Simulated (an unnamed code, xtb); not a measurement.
One start relaxed at several levels (xtb for GFN2-xTB, else the unnamed code in def2-TZVP; the unnamed code runs restricted): C2H4Ge2, drawn as [GeH3][Ge@SP3]1=[CH][C]1.

```xyz
8

Ge     0.0144    -1.2376     1.1664
C     -0.2717     1.7755    -1.5685
C      1.1382     1.3990    -1.8688
Ge     0.1595     0.4335    -0.4923
H      0.6518    -2.5539     0.6318
H      0.8597    -0.7664     2.3845
H     -1.4576    -1.4829     1.5566
H     -1.0944     2.4327    -1.8098
```
Charge 0, spin multiplicity 1.

Bonds are judged by distance (1.2 times the sum of covalent radii, 1.32 for bridging hydrogen, 1.5 where pieces are held stiffly; atoms across a flat four-ring of two O, N, S or halogen bridges, and doubly bridged s-block atoms, are not joined).

```json
[
 {"level": "GFN2-xTB", "first stationary point": "not proven a minimum (small imaginary modes left: 11i cm⁻¹)", "lowering from it (kcal/mol)": "0.0", "final structure": "lost C–Ge (bonds: 1 C–C, 1 C–Ge, 1 C–H, 1 Ge–Ge, 3 Ge–H)", "point group": "C1", "C–C bonds (Å)": "1.210", "C–Ge bonds (Å)": "1.938", "Ge–Ge bonds (Å)": "2.494", "lowest mode (cm⁻¹)": "11i", "rough cost (core-s, shared machine)": "-"},
 {"level": "PBE", "first stationary point": "not proven a minimum (small imaginary modes left: 10i cm⁻¹)", "lowering from it (kcal/mol)": "0.0", "final structure": "same bonds", "point group": "C1", "C–C bonds (Å)": "1.284", "C–Ge bonds (Å)": "2.037 to 2.167", "Ge–Ge bonds (Å)": "2.579", "lowest mode (cm⁻¹)": "10i", "rough cost (core-s, shared machine)": "300"},
 {"level": "B3LYP (VWN5)", "first stationary point": "very flat minimum (lowest mode 16 cm⁻¹; its symmetry is not resolved)", "lowering from it (kcal/mol)": "0.0", "final structure": "same bonds", "point group": "C1", "C–C bonds (Å)": "1.263", "C–Ge bonds (Å)": "2.057 to 2.209", "Ge–Ge bonds (Å)": "2.588", "lowest mode (cm⁻¹)": "16", "rough cost (core-s, shared machine)": "700"}
]
```

GFN2-xTB: Another start of this set ends 15.9 kcal/mol lower at this level (bonds 1 C–C, 2 C–Ge, 2 C–H, 1 Ge–Ge, 4 Ge–H; C2v).
PBE: Another start of this set ends 44.1 kcal/mol lower at this level ([CH3][Ge]1=[Ge]=[CH]1; Cs).
B3LYP (VWN5): Another start of this set ends 41.7 kcal/mol lower at this level ([CH3][Ge]1=[Ge]=[CH]1; Cs).
